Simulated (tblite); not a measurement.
C5H11OSi (doublet state).
Atom-mapped SMILES: `[CH2:1][SiH:2]1[CH2:3][CH2:4][O:5][CH2:6][CH2:7]1` (hydrogens: H8, H9 on C1; H10 on Si2; H11, H12 on C3; H13, H14 on C4; H15, H16 on C6; H17, H18 on C7)

Computed with GFN2-xTB (tblite), gas phase: L-BFGS steps from a force-field or distance-geometry start until the largest atomic force falls under 0.01 eV/Å.

Step 8: E = -598.9272 eV
```
atom  x, y, z in Å  |  force x, y, z in eV/Å
C1      2.6644    0.7133    0.0510    0.027   0.016   0.016
Si2     0.9394    0.3634    0.5643    0.053  -0.008   0.090
C3     -0.3292    1.3676   -0.4532   -0.061   0.012  -0.020
C4     -1.7113    0.7287   -0.3390   -0.011  -0.019   0.001
O5     -1.7512   -0.6155   -0.7612    0.021   0.025   0.051
C6     -1.1181   -1.5181    0.1163    0.014   0.011  -0.011
C7      0.4053   -1.4167    0.1071   -0.011  -0.017  -0.002
H8      3.0227    0.6089   -0.9577   -0.024  -0.009  -0.008
H9      3.4026    1.0463    0.7548    0.041   0.012   0.013
H10     0.7351    0.5975    2.0104   -0.009  -0.022  -0.117
H11    -0.3805    2.4029   -0.1222   -0.045   0.017   0.003
H12    -0.0431    1.3738   -1.5042    0.034   0.007  -0.013
H13    -2.0744    0.8010    0.7001    0.013   0.010  -0.038
H14    -2.4231    1.2455   -0.9919   -0.001  -0.006   0.029
H15    -1.4968   -1.3671    1.1407    0.004  -0.018  -0.023
H16    -1.4329   -2.5081   -0.2295   -0.019  -0.002   0.024
H17     0.8233   -2.1495    0.7956   -0.048  -0.019  -0.006
H18     0.7590   -1.6675   -0.8930    0.022   0.010   0.010
```

Step 9: E = -598.9282 eV
```
atom  x, y, z in Å  |  force x, y, z in eV/Å
C1      2.6676    0.7145    0.0518   -0.002   0.008   0.017
Si2     0.9415    0.3641    0.5646    0.026  -0.018   0.050
C3     -0.3305    1.3680   -0.4541   -0.019   0.004   0.002
C4     -1.7119    0.7289   -0.3386    0.003  -0.011  -0.010
O5     -1.7493   -0.6144   -0.7610   -0.017  -0.004   0.044
C6     -1.1184   -1.5181    0.1164    0.024   0.005  -0.008
C7      0.4050   -1.4177    0.1069    0.004   0.006   0.005
H8      3.0216    0.6082   -0.9588   -0.013  -0.001   0.017
H9      3.4064    1.0475    0.7559    0.029   0.004  -0.012
H10     0.7335    0.5969    2.0091   -0.006  -0.017  -0.097
H11    -0.3849    2.4029   -0.1227   -0.029   0.025   0.003
H12    -0.0410    1.3745   -1.5046    0.014   0.007  -0.003
H13    -2.0735    0.8021    0.7013    0.009   0.005  -0.047
H14    -2.4246    1.2440   -0.9923    0.004  -0.003   0.039
H15    -1.4957   -1.3677    1.1420    0.002  -0.015  -0.041
H16    -1.4349   -2.5081   -0.2299   -0.011   0.014   0.029
H17     0.8194   -2.1522    0.7955   -0.030  -0.013  -0.004
H18     0.7608   -1.6670   -0.8931    0.010   0.005   0.017
```

Step 10: E = -598.9287 eV
```
atom  x, y, z in Å  |  force x, y, z in eV/Å
C1      2.6695    0.7154    0.0526   -0.013   0.003   0.016
Si2     0.9432    0.3641    0.5655    0.001  -0.017  -0.010
C3     -0.3313    1.3684   -0.4546    0.019   0.001   0.014
C4     -1.7121    0.7287   -0.3385    0.015  -0.003  -0.014
O5     -1.7486   -0.6140   -0.7601   -0.037  -0.021   0.019
C6     -1.1182   -1.5180    0.1163    0.021   0.001  -0.004
C7      0.4049   -1.4181    0.1069    0.014   0.016   0.008
H8      3.0208    0.6080   -0.9590   -0.008   0.003   0.027
H9      3.4093    1.0482    0.7561    0.020   0.001  -0.023
H10     0.7324    0.5963    2.0068   -0.008  -0.009  -0.051
H11    -0.3881    2.4033   -0.1230   -0.017   0.019   0.001
H12    -0.0396    1.3750   -1.5049    0.002   0.006   0.009
H13    -2.0727    0.8029    0.7011    0.003   0.003  -0.033
H14    -2.4255    1.2430   -0.9919    0.001   0.002   0.034
H15    -1.4950   -1.3682    1.1420   -0.001  -0.011  -0.034
H16    -1.4364   -2.5078   -0.2297   -0.003   0.016   0.026
H17     0.8165   -2.1542    0.7954   -0.015  -0.011  -0.001
H18     0.7620   -1.6667   -0.8927    0.006   0.002   0.017
```

Step 11: E = -598.9290 eV
```
atom  x, y, z in Å  |  force x, y, z in eV/Å
C1      2.6703    0.7159    0.0533   -0.011   0.000   0.013
Si2     0.9441    0.3638    0.5659   -0.013  -0.009  -0.048
C3     -0.3315    1.3687   -0.4546    0.033   0.001   0.015
C4     -1.7118    0.7285   -0.3387    0.018   0.000  -0.011
O5     -1.7489   -0.6141   -0.7593   -0.039  -0.023  -0.004
C6     -1.1177   -1.5179    0.1161    0.009  -0.001  -0.002
C7      0.4051   -1.4181    0.1071    0.014   0.012   0.006
H8      3.0203    0.6079   -0.9586   -0.005   0.004   0.026
H9      3.4113    1.0486    0.7558    0.015   0.000  -0.022
H10     0.7317    0.5957    2.0046   -0.011  -0.003  -0.012
H11    -0.3902    2.4039   -0.1232   -0.009   0.008   0.000
H12    -0.0388    1.3755   -1.5048   -0.002   0.007   0.014
H13    -2.0722    0.8034    0.7004   -0.001   0.003  -0.013
H14    -2.4260    1.2424   -0.9910   -0.001   0.007   0.022
H15    -1.4945   -1.3688    1.1414   -0.002  -0.005  -0.015
H16    -1.4373   -2.5072   -0.2291    0.004   0.008   0.019
H17     0.8146   -2.1555    0.7953   -0.006  -0.009   0.003
H18     0.7628   -1.6665   -0.8922    0.007   0.000   0.011
```

Question: Estimate the geometry and energy of step 12. (The exact step hangs on the optimiser's Hessian estimate; all steps are aligned on step 11, rigid shifts and turns removed.)

Answer: E = -598.9293 eV, largest force 0.053 eV/Å
```
atom  x, y, z in Å  |  force x, y, z in eV/Å
C1      2.6706    0.7163    0.0541   -0.005   0.000   0.008
Si2     0.9445    0.3635    0.5654   -0.017   0.000  -0.050
C3     -0.3311    1.3690   -0.4544    0.024   0.001   0.007
C4     -1.7113    0.7283   -0.3390    0.012   0.000  -0.005
O5     -1.7499   -0.6146   -0.7587   -0.027  -0.014  -0.015
C6     -1.1171   -1.5178    0.1159   -0.003   0.000  -0.002
C7      0.4055   -1.4180    0.1073    0.006   0.002   0.001
H8      3.0198    0.6079   -0.9579   -0.002   0.003   0.016
H9      3.4129    1.0489    0.7551    0.011   0.001  -0.016
H10     0.7309    0.5953    2.0027   -0.013   0.000   0.011
H11    -0.3918    2.4045   -0.1233   -0.002  -0.002   0.000
H12    -0.0383    1.3760   -1.5045   -0.001   0.008   0.011
H13    -2.0719    0.8037    0.6996   -0.001   0.001   0.003
H14    -2.4263    1.2422   -0.9900    0.000   0.011   0.009
H15    -1.4943   -1.3692    1.1406   -0.002   0.001   0.003
H16    -1.4377   -2.5068   -0.2283    0.009  -0.003   0.010
H17     0.8132   -2.1565    0.7953    0.001  -0.005   0.005
H18     0.7634   -1.6663   -0.8917    0.009  -0.003   0.003
```

The energy changes by -0.0002 eV. The first-order estimate −F·Δx gives -0.0003 eV and the mean of the old and new forces, exact on a quadratic surface, -0.0002 eV. The step makes an angle of 50° with the force vector and moves no atom by more than 0.002 Å.

The cost below is that of the whole relaxation. On one thread, Arm Neoverse V1 (aarch64), on a shared host, this took 0.14 s wall.
